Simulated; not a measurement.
Valence configurations of No IV (all share [Rn]). All-electron calculation, scalar-relativistic Kohn-Sham, r2SCAN, spin-polarised, spherical densities, finite nucleus; open shells are filled with parallel spins first (spin-orbit coupling, left out, can overturn this in heavy ions); meta-GGA in the generalised Kohn-Sham scheme; Fermi nuclear charge, rms radius 5.9 fm (estimated from 0.836 A^(1/3) + 0.57 fm). Program: a radial shooting solver on a logarithmic mesh with Libxc functionals. Energies are relative to 5f13; eigenvalues in eV for spin up.

| valence | E (eV) | moment (Bohr magnetons) | e(5f) | e(6d) | e(7p) | e(7s) |
|---|---|---|---|---|---|---|
| 5f13 | 0.000 | 1 | -37.231 | - | - | - |
| 5f12.5 7s0.5 | 6.499 | 2 | -41.136 | - | - | -26.163 |
| 5f12.5 6d0.5 | 6.920 | 2 | -40.098 | -24.427 | - | - |
| 5f12 7s1 | 13.768 | 3 | -45.078 | - | - | -27.847 |
| 5f12 6d0.5 7s0.5 | 14.142 | 3 | -44.038 | -26.343 | - | -26.944 |
| 5f12 7p1 | 22.027 | 3 | -46.758 | - | -20.318 | - |
| 5f11.5 7s1 7p0.5 | 26.530 | 4 | -49.924 | - | -20.711 | -29.583 |
| 5f11 6d2 | 31.084 | 5 | -48.730 | -27.807 | - | - |
| 5f11 7s2 | 33.256 | 3 | -53.238 | - | - | -29.436 |
| 5f11 6d1 7p1 | 40.275 | 5 | -52.646 | -30.257 | -20.982 | - |

NIST lists [Rn] 5f13 as the ground configuration; this level of theory agrees among the configurations tried. The energies are those of spherical high-spin densities, not of single terms.

Time and hardware: 10 timed runs behind this took 0.29 to 0.32 s of wall time each (median 0.31 s), on one thread (processor not recorded).
